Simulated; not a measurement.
V2C2⁺. Charge 1, multiplicity 2. Geometry PBE0-D4/def2-SVP, that of the neutral singlet; atoms count from 1.

```
atom   x (Å)   y (Å)   z (Å)
  V1  -0.393  -0.350  -1.611
  V2   0.394   0.350   1.611
  C3  -0.366   0.618  -0.045
  C4   0.366  -0.618   0.045
```

The charge 1 doublet is spin-contaminated (final ⟨S²⟩ up to 2.93, 0.75 for a pure state). The structure comes from a short search, and lower isomers may exist.

**Question.** Estimate the Mulliken populations from the PBE0/def2-TZVP orbitals of the program.

**Answer.** 
| atom | charge (e) | spin (α − β) | d electrons |
| --- | --- | --- | --- |
| V1 | 0.90 | -2.33 | 3.60 |
| V2 | 0.92 | 3.20 | 3.72 |
| C3 | -0.41 | 0.06 | – |
| C4 | -0.41 | 0.06 | – |
Mulliken values and Mayer orders depend strongly on the basis.

**Question.** Where does the spin sit?

**Answer.** Summed by element: V 0.87, C 0.13, of 1 unpaired in all. Largest on single atoms: V2 3.20, V1 -2.33, C3 0.06.

**Question.** And the Mayer bond orders between bonded heavy atoms (over 0.3)?

**Answer.** V1–V2 0.35 (3.39 Å); V1–C3 1.27 (1.84 Å); V1–C4 1.27 (1.84 Å); V2–C3 0.91 (1.84 Å); V2–C4 0.91 (1.84 Å); C3–C4 1.12 (1.44 Å).
